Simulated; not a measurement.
`CCC1=CS1` + `[OH][In]([Cl])[Br]` → `C[O][In]([Cl])[Br]` + `CC1=CS1`  (substitution at a C–C bond)

Gas-phase electronic energies from the program, PBE0-D4/def2-TZVP geometries. CCSD(T)/CBS is the MP2 limit (def2-TZVPP, def2-QZVPP) plus CCSD(T) − MP2 in def2-TZVPP, frozen cores. DFT in def2-TZVPP. B3LYP here is the variant with VWN-RPA as its local correlation; programs differ in this. def2 core potentials past Kr. For Br, In outer-core shells are correlated without core-valence functions, which leaves a few kJ/mol of doubt a bond. Scalar relativity is left out up to krypton. One conformer a species, not always the lowest.

| level | ΔE (kJ/mol) | difference from CCSD(T)/CBS |
| --- | --- | --- |
| PBE-D4 | 57.6 | -5.1 |
| r2SCAN-D4 | 58.5 | -4.2 |
| PBE0-D4 | 60.9 | -1.8 |
| B3LYP-D4 | 55.2 | -7.5 |
| ωB97X-V | 58.4 | -4.3 |
| ωB97M-V | 61.1 | -1.6 |
| B2PLYP | 58.5 | -4.2 |
| PBE | 57.0 | -5.7 |
| r2SCAN | 58.3 | -4.4 |
| PBE0 | 60.5 | -2.2 |
| B3LYP | 54.5 | -8.2 |
| HF/def2-TZVPP | 54.7 | -8.0 |
| MP2/def2-TZVPP | 67.6 | 4.9 |
| SCS-MP2/def2-TZVPP | 63.0 | 0.3 |
| CCSD/def2-TZVPP | 61.3 | -1.4 |
| CCSD(T)/def2-TZVPP | 61.3 | -1.4 |
| HF/def2-QZVPP | 54.3 | -8.4 |
| MP2/def2-QZVPP | 68.2 | 5.5 |
| SCS-MP2/def2-QZVPP | 63.8 | 1.1 |
| HF/CBS(def2) | 54.3 | -8.4 |
| MP2/CBS(def2) | 68.9 | 6.2 |
| CCSD/CBS(def2) | 62.7 | 0.0 |
| CCSD(T)/CBS | 62.7 | 0 |

Largest T1 diagnostic among the species: 0.014.

From PBE to PBE0 (25 % exact exchange), in def2-TZVPP and without D4, ΔE moves by +3.5 kJ/mol. In def2-TZVPP, CCSD(T) changes the Hartree–Fock value by +6.6 kJ/mol (the triples alone add −0.0 kJ/mol) and MP2 changes it by +12.9 kJ/mol.

CCSD(T)/CBS has its own doubt, a few kJ/mol and more with outer-core shells, so smaller differences from it don't rank the levels.

Wall times of runs on species here (5 to 11 atoms): PBE-D4/def2-TZVPP single point (4 runs), 1.9 to 4.2 s each on 2 to 4 threads; PBE0-D4/def2-TZVP vibrational analysis (3 runs), 80 s to 2.2 min each on 2 to 4 threads, plus one NVIDIA H100 GPU for one of the runs. They ran on AMD EPYC 7R13 or Arm Neoverse V2 (where recorded). Some hosts and some GPUs were shared, and the program was a development build.
